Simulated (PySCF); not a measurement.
**Telling isomers of C$_{8}$H$_{11}$NO apart by NMR**

Single conformer, averaged over atoms made equivalent by symmetry, fast rotation or ring inversion, no relativistic terms, gas phase. GIAO PBE0/pcSseg-1 shieldings; geometry from GFN2-xTB; PySCF 2.14.0 with density-fitted response routines.

References, each an isolated molecule treated in the same way: 1H, 13C vs TMS. Where no couplings were computed, multiplicities follow the n + 1 count of equivalent neighbours, and m marks all less simple cases (inequivalent or close neighbours, rings, F or P nearby). Acid and N–H amide carbonyl carbons lie up to 10 ppm further downfield in solution (hydrogen bonding). Shifts are as computed. Against solution values, carbons near 30 ppm lie about +3 ppm off and those near 130 ppm about +5 ppm. Of 1211 compounds with measured shifts, 218 miss one by over three times the rms of a fit or turn the order of signals round; such compounds aren't used in these exercises. OH and NH positions are gas-phase values without hydrogen bonding to other molecules.

(1) Tabulate the signals of `CCCc1cc[n+]([O-])cc1`, `CC(=O)NC1=CCC=CC1`, `C=C[C@@H](C)Nc1ccoc1`, `COc1cccc(CN)c1` and their relative energies.

(2) What is the quickest way to tell CC(=O)NC1=CCC=CC1 from C=C[C@@H](C)Nc1ccoc1?

(3) What is the quickest way to tell CC(=O)NC1=CCC=CC1 from COc1cccc(CN)c1?

(4) What is the quickest way to tell CCCc1cc[n+]([O-])cc1 from COc1cccc(CN)c1?

Results:

(1) 
```json
{"SMILES": "CCCc1cc[n+]([O-])cc1", "carbon types": "1×C 4×CH 2×CH2 1×CH3", "δC": "144.0, 141.1, 132.2, 42.7, 34.2, 17.6", "δH": "8.22 (d, 2H), 7.13 (d, 2H), 2.36 (t, 2H), 1.45 (m, 2H), 1.14 (t, 3H)", "E rel. (kcal/mol)": "30.7"}
{"SMILES": "CC(=O)NC1=CCC=CC1", "carbon types": "2×C 3×CH 2×CH2 1×CH3", "δC": "167.9, 142.3, 131.5, 129.2, 103.0, 31.8, 30.3, 26.2", "δH": "6.02 (m, 1H), 5.87 (br, 1H), 5.84 (m, 1H), 4.71 (t, 1H), 3.78 (m, 2H), 3.03 (m, 2H), 1.89 (s, 3H)", "E rel. (kcal/mol)": "0.0"}
{"SMILES": "C=C[C@@H](C)Nc1ccoc1", "carbon types": "1×C 5×CH 1×CH2 1×CH3", "δC": "152.0, 147.2, 142.3, 126.0, 120.3, 110.4, 54.2, 15.5", "δH": "7.30 (m, 1H), 6.98 (m, 1H), 6.60 (m, 1H), 6.18 (m, 1H), 5.51 (m, 1H), 5.48 (m, 1H), 3.73 (m, 1H), 2.13 (br s, 1H), 1.30 (d, 3H)", "E rel. (kcal/mol)": "33.1"}
{"SMILES": "COc1cccc(CN)c1", "carbon types": "2×C 4×CH 1×CH2 1×CH3", "δC": "167.7, 155.0, 135.7, 123.9, 121.7, 110.2, 55.7, 54.3", "δH": "7.56 (m, 1H), 7.07 (s, 1H), 7.00 (d, 1H), 6.66 (d, 1H), 3.92 (s, 3H), 3.75 (s, 2H), 0.69 (br s, 2H)", "E rel. (kcal/mol)": "5.8"}
```

Energies are electronic energies at PBE0/pcSseg-1 on these geometries, without zero-point or thermal terms, each for the one conformer computed, which needn't be the lowest.

(2) Both give the same number of carbon signals, but DEPT or the intensities differ. The first has an allylic sp3 CH2 at 31.8 ppm, the second a terminal =CH2 carbon at 120.3 ppm. Their most deshielded carbons lie at 167.9 and 152.0 ppm. In the proton spectra the most deshielded non-exchanging signals are 6.02 (m, 1H) and 7.30 (m, 1H).

(3) Both give the same number of carbon signals, but DEPT or the intensities differ. The first has a methyl carbon α to a carbonyl (CH3) at 26.2 ppm, the second a methyl carbon bonded to O (CH3) at 55.7 ppm. Their most deshielded carbons lie at 167.9 and 167.7 ppm. In the proton spectra the most deshielded non-exchanging signals are 6.02 (m, 1H) and 7.56 (m, 1H).

(4) Count the carbon signals: 6 against 8. The first has a methyl carbon (CH3) at 17.6 ppm, the second a methyl carbon bonded to O (CH3) at 55.7 ppm. Their most deshielded carbons lie at 144.0 and 167.7 ppm. In the proton spectra the most deshielded non-exchanging signals are 8.22 (d, 2H) and 7.56 (m, 1H).

Cost: 4 timed runs behind this (PBE0/pcSseg-1 NMR shielding; inputs of 21 atoms) needed 44 to 92 s of wall time each, on one thread of Arm Neoverse N1 (where recorded). Some hosts were shared, so the times are rough.
